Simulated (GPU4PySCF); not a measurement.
C12H12Cr, neutral, multiplicity 1.

```xyz
25

Cr     0.0000     0.0000     0.0000
C     -0.7073     1.2251     1.6044
C     -1.4146     0.0000     1.6044
C     -0.7073    -1.2251     1.6044
C      0.7073    -1.2251     1.6044
C      1.4146     0.0000     1.6044
C      0.7073     1.2251     1.6044
H     -1.2490     2.1634     1.5521
H     -2.4981     0.0000     1.5521
H     -1.2490    -2.1634     1.5521
H      1.2490    -2.1634     1.5521
H      2.4981     0.0000     1.5521
H      1.2490     2.1634     1.5521
C      0.7073    -1.2251    -1.6044
C     -0.7073    -1.2251    -1.6044
C     -1.4146     0.0000    -1.6044
C     -0.7073     1.2251    -1.6044
C      0.7073     1.2251    -1.6044
C      1.4146     0.0000    -1.6044
H      1.2490    -2.1634    -1.5521
H     -1.2490    -2.1634    -1.5521
H     -2.4981     0.0000    -1.5521
H     -1.2490     2.1634    -1.5521
H      1.2490     2.1634    -1.5521
H      2.4981     0.0000    -1.5521
```
Charge 0, spin multiplicity 1.

The structure is a stationary point at r2SCAN-D4/def2-TZVP. The multiplicity is an assumed one; no other spin state was optimised. The isomer is the one that the SMILES or the coordinates give; other isomers of the formula were not compared.

Computed with PBE/pcSseg-1 (GPU4PySCF). Non-relativistic, no solvent.

Computed absolute GIAO shielding of each atom: isotropic value and principal components (ppm):
```json
[
 {"atom": "Cr1", "σ(iso)": "-2212.2", "σ11": "-3863.5", "σ22": "-3863.5", "σ33": "1090.5", "span": "4954.0"},
 {"atom": "C2", "σ(iso)": "101.4", "σ11": "24.2", "σ22": "100.9", "σ33": "179.2", "span": "155.0"},
 {"atom": "C3", "σ(iso)": "101.4", "σ11": "24.2", "σ22": "100.9", "σ33": "179.2", "span": "155.0"},
 {"atom": "C4", "σ(iso)": "101.4", "σ11": "24.2", "σ22": "100.9", "σ33": "179.2", "span": "155.0"},
 {"atom": "C5", "σ(iso)": "101.4", "σ11": "24.2", "σ22": "100.9", "σ33": "179.2", "span": "155.0"},
 {"atom": "C6", "σ(iso)": "101.4", "σ11": "24.2", "σ22": "100.9", "σ33": "179.2", "span": "155.0"},
 {"atom": "C7", "σ(iso)": "101.4", "σ11": "24.2", "σ22": "100.9", "σ33": "179.2", "span": "155.0"},
 {"atom": "H8", "σ(iso)": "27.4", "σ11": "22.7", "σ22": "26.2", "σ33": "33.2", "span": "10.5"},
 {"atom": "H9", "σ(iso)": "27.4", "σ11": "22.7", "σ22": "26.2", "σ33": "33.2", "span": "10.5"},
 {"atom": "H10", "σ(iso)": "27.4", "σ11": "22.7", "σ22": "26.2", "σ33": "33.2", "span": "10.5"},
 {"atom": "H11", "σ(iso)": "27.4", "σ11": "22.7", "σ22": "26.2", "σ33": "33.2", "span": "10.5"},
 {"atom": "H12", "σ(iso)": "27.4", "σ11": "22.7", "σ22": "26.2", "σ33": "33.2", "span": "10.5"},
 {"atom": "H13", "σ(iso)": "27.4", "σ11": "22.7", "σ22": "26.2", "σ33": "33.2", "span": "10.5"},
 {"atom": "C14", "σ(iso)": "101.4", "σ11": "24.2", "σ22": "100.9", "σ33": "179.2", "span": "155.0"},
 {"atom": "C15", "σ(iso)": "101.4", "σ11": "24.2", "σ22": "100.9", "σ33": "179.2", "span": "155.0"},
 {"atom": "C16", "σ(iso)": "101.4", "σ11": "24.2", "σ22": "100.9", "σ33": "179.2", "span": "155.0"},
 {"atom": "C17", "σ(iso)": "101.4", "σ11": "24.2", "σ22": "100.9", "σ33": "179.2", "span": "155.0"},
 {"atom": "C18", "σ(iso)": "101.4", "σ11": "24.2", "σ22": "100.9", "σ33": "179.2", "span": "155.0"},
 {"atom": "C19", "σ(iso)": "101.4", "σ11": "24.2", "σ22": "100.9", "σ33": "179.2", "span": "155.0"},
 {"atom": "H20", "σ(iso)": "27.4", "σ11": "22.7", "σ22": "26.2", "σ33": "33.2", "span": "10.5"},
 {"atom": "H21", "σ(iso)": "27.4", "σ11": "22.7", "σ22": "26.2", "σ33": "33.2", "span": "10.5"},
 {"atom": "H22", "σ(iso)": "27.4", "σ11": "22.7", "σ22": "26.2", "σ33": "33.2", "span": "10.5"},
 {"atom": "H23", "σ(iso)": "27.4", "σ11": "22.7", "σ22": "26.2", "σ33": "33.2", "span": "10.5"},
 {"atom": "H24", "σ(iso)": "27.4", "σ11": "22.7", "σ22": "26.2", "σ33": "33.2", "span": "10.5"},
 {"atom": "H25", "σ(iso)": "27.4", "σ11": "22.7", "σ22": "26.2", "σ33": "33.2", "span": "10.5"}
]
```
